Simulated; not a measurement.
`[CH3][GeH]([SiH3])[SH]` + `NC[SeH]` → `CNC[SeH]` + `[SiH3][GeH2][SH]`  (substitution at a C–Ge bond)

Computed with an electronic-structure code on PBE0-D4/def2-TZVP structures; ΔE is electronic, products minus reactants. CBS: MP2 limit from def2 TZ/QZ plus the TZ coupled-cluster correction, frozen cores. For Ge, Se outer-core shells are correlated without core-valence functions, which leaves a few kJ/mol of doubt a bond. Scalar relativity is left out up to krypton. One conformer a species, not always the lowest.

| level | ΔE (kJ/mol) |
| --- | --- |
| HF/def2-QZVPP | 50.3 |
| MP2/CBS(def2) | 68.2 |

What does CCSD(T)/CBS give? (Estimate.)

The calculation gave: +63.3 kJ/mol. The listed levels differ from it by -13.0, 4.9 kJ/mol.

Largest T1 diagnostic among the species: 0.012.

In def2-TZVPP, CCSD(T) changes the Hartree–Fock value by +10.8 kJ/mol (the triples alone add +1.1 kJ/mol) and MP2 changes it by +15.7 kJ/mol.

CCSD(T)/CBS has its own doubt, a few kJ/mol and more with outer-core shells, so smaller differences from it don't rank the levels.

Wall-clock times of runs on species here: PBE0-D4/def2-TZVP vibrational analysis (2 runs), 1.9 to 2.8 min each. They ran on 2 threads of Arm Neoverse V1 or Intel Xeon Platinum 8259CL. Shared hosts; development build.
